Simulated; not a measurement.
`O=C/C=[CH]/[AlH2]` + H₂O → `O=C/C=C\O` + `[AlH3]` at 700 K and 1 bar (formal hydrolysis of a C–Al bond).

Computed with an electronic-structure code on PBE0-D4/def2-TZVP structures; ΔE is electronic, products minus reactants. CCSD(T)/CBS adds triple-zeta CCSD(T) − MP2 to the extrapolated MP2 energy (def2 sets, frozen cores). This one scheme is used for every species. Double bonds are as drawn, so ΔE can hold a change between cis and trans. One conformer a species, not always the lowest.

```json
{"species": "`O=C/C=[CH]/[AlH2]`", "CCSD(T)/CBS energy (Eh)": "-434.29606", "H − E (kJ/mol)": "244.7", "S (J/(mol·K))": "451.9"}
{"species": "H₂O", "CCSD(T)/CBS energy (Eh)": "-76.37941", "H − E (kJ/mol)": "80.5", "S (J/(mol·K))": "218.4"}
{"species": "`O=C/C=C\\O`", "CCSD(T)/CBS energy (Eh)": "-266.88308", "H − E (kJ/mol)": "235.0", "S (J/(mol·K))": "375.8"}
{"species": "`[AlH3]`", "CCSD(T)/CBS energy (Eh)": "-243.78045", "H − E (kJ/mol)": "80.2", "S (J/(mol·K))": "251.4"}
```

H − E and S are ideal-gas, rigid-rotor, harmonic terms from PBE0-D4/def2-TZVP, for one conformer and one mirror image of each species. 1 Eh = 2625.50 kJ/mol, R = 8.31446 J/(mol·K).

**Question.** By hand: ΔE, ΔH, ΔS and ΔG.

**Answer.** ΔE = (-266.88308) + (-243.78045) − (-434.29606) − (-76.37941) = 0.01194 Eh = 31.3 kJ/mol. Δ(H − E) = 235.0 + 80.2 − 244.7 − 80.5 = -10.0, so ΔH = 21.3 kJ/mol. ΔS = 375.8 + 251.4 − 451.9 − 218.4 = -43.1 J/(mol·K). ΔG = 21.3 − 700 × (-43.1)/1000 = 51.5 kJ/mol.

**Question.** By hand: the equilibrium constant, and the temperature at which ΔG would vanish if ΔH and ΔS stayed fixed.

**Answer.** log₁₀ K = −ΔG/(RT ln 10) = -3.8. ΔH and −TΔS have one sign here, so there is no such temperature.

TΔS isn't small against ΔH here. A doubt of 5 kJ/mol in ΔE shifts log₁₀ K by 0.4 here. Other conformers and mirror images would add mixing entropy, several J/(mol·K) or more a flexible species. These are equilibria of isolated gas molecules and say nothing of rates. Largest T1 diagnostic: 0.018 (customary marks: 0.02 for closed shells, 0.045 for open ones).

Wall-clock times of runs on species here (3 to 10 atoms): PBE0-D4/def2-TZVP relaxation (4 runs), 0.8 to 38 s each; PBE0-D4/def2-TZVP vibrational analysis (4 runs), 0.8 s to 2.8 min each. They ran on 2 threads of AMD EPYC 7B13 (where recorded). Some hosts were shared, and the program was a development build.
